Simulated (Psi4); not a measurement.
barium atom (Ba), singlet (core potentials on Ba).

Input for Psi4:
```
memory 2 GB

molecule mol {
0 1
  Ba    0.000000    0.000000    0.000000
}

set basis def2-svp
set reference rks

energy('tpss')
print_variables()
```

Problem. Estimate the total energy that TPSS/def2-SVP run with Psi4 returns for this input.

Solution. -25.4326 Eh

Problem. What is the computed number of basis functions (TPSS/def2-SVP)?

Solution. 30
